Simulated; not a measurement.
# Abstraction of Cl: Si(CH3)(SiH3)Cl2 + SnH2Cl → Si(CH3)(SiH3)Cl + SnH2Cl2

Gas-phase species: Si(CH3)(SiH3)Cl2, singlet; SnH2Cl `[Cl][SnH2]`, doublet; Si(CH3)(SiH3)Cl, doublet; SnH2Cl2 `[Cl][SnH2][Cl]`, singlet. A radical takes Cl: the energy is the difference in strength between the Si–Cl bond broken and the Sn–Cl bond made.

Shapes, held fixed at every level: PBE0-D4/def2-TZVP. Programs: an electronic-structure code. The zero-point and thermal change to 298 K, harmonic and unscaled (PBE0-D4/def2-TZVP), is +1.1 kJ/mol.

```json
{"level": "HF/def2-SVP", "kind": "Hartree–Fock", "ΔH(298 K) (kJ/mol)": "+67.3", "less CCSD(T)/def2-TZVPP": "-9.6"}
{"level": "HF/def2-TZVPP", "kind": "Hartree–Fock", "ΔH(298 K) (kJ/mol)": "+67.7", "less CCSD(T)/def2-TZVPP": "-9.2"}
{"level": "r2SCAN-D4/def2-TZVPP", "kind": "meta-GGA", "ΔH(298 K) (kJ/mol)": "+76.0", "less CCSD(T)/def2-TZVPP": "-0.9"}
{"level": "PBE0-D4/def2-TZVPP", "kind": "global hybrid", "ΔH(298 K) (kJ/mol)": "+75.2", "less CCSD(T)/def2-TZVPP": "-1.7"}
{"level": "wB97X-V/def2-TZVPP", "kind": "range-separated hybrid", "ΔH(298 K) (kJ/mol)": "+76.8", "less CCSD(T)/def2-TZVPP": "-0.1"}
{"level": "B2PLYP/def2-TZVPP", "kind": "double hybrid", "ΔH(298 K) (kJ/mol)": "+77.0", "less CCSD(T)/def2-TZVPP": "+0.1"}
{"level": "CCSD(T)/def2-SVP", "kind": "coupled cluster or CI", "ΔH(298 K) (kJ/mol)": "+73.5", "less CCSD(T)/def2-TZVPP": "-3.4"}
{"level": "CCSD(T)/def2-TZVPP", "kind": "coupled cluster or CI", "ΔH(298 K) (kJ/mol)": "+76.9", "less CCSD(T)/def2-TZVPP": "0.0"}
```

The highest level, CCSD(T)/def2-TZVPP, gives ΔH(298 K) = +76.9 kJ/mol; the levels span +67.3 to +77.0. The column of differences is taken from that level and isn't an error. No measured value is set beside it here. Open shells run unrestricted. For atoms past krypton def2 sets carry core potentials with scalar relativity. Outer-core shells of Sn are correlated, in sets that cover them unevenly.

Run times: 28 timed runs behind this (inputs of 4 to 11 atoms) took 1 s to 19 min of wall time each (median 6.8 s), on 2 to 4 threads of Arm Neoverse V2 (where recorded). Among them: PBE0-D4/def2-TZVPP single point (4 runs), 1 to 6.5 s each; r2SCAN-D4/def2-TZVPP single point (4 runs), 1.8 to 8 s each; wB97X-V/def2-TZVPP single point (4 runs), 2.5 to 14 s each; CCSD(T)/def2-TZVPP single point (4 runs), 7 s to 19 min each. The times give a sense of scale, and aren't a controlled comparison. Some hosts were shared, so the times are rough. The program was a development build.
